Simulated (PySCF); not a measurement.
manganese atom (Mn), sextet.

Input for PySCF:
```python
from pyscf import gto, scf, dft

mol = gto.Mole()
mol.atom = '''
    Mn    0.000000    0.000000    0.000000
'''
mol.basis = 'def2-svp'
mol.charge = 0
mol.spin = 5
mol.verbose = 4
mol.build()

mf = dft.UKS(mol)
mf.xc = 'r2scan'
mf = mf.density_fit(auxbasis='def2-universal-jkfit')
mf.kernel()
```

**Question.** What does this run give for the number of basis functions, total energy, HOMO energy, <S^2>, dipole moment?

**Answer.** 
```json
{
 "number_of_basis_functions": "31",
 "total_energy": "-1150.7900 Eh",
 "HOMO energy": "-4.46 eV",
 "<S^2>": "8.776",
 "dipole_moment": "0.00 D"
}
```

These values belong to the state on which the SCF converged, which isn't shown to be the lowest.
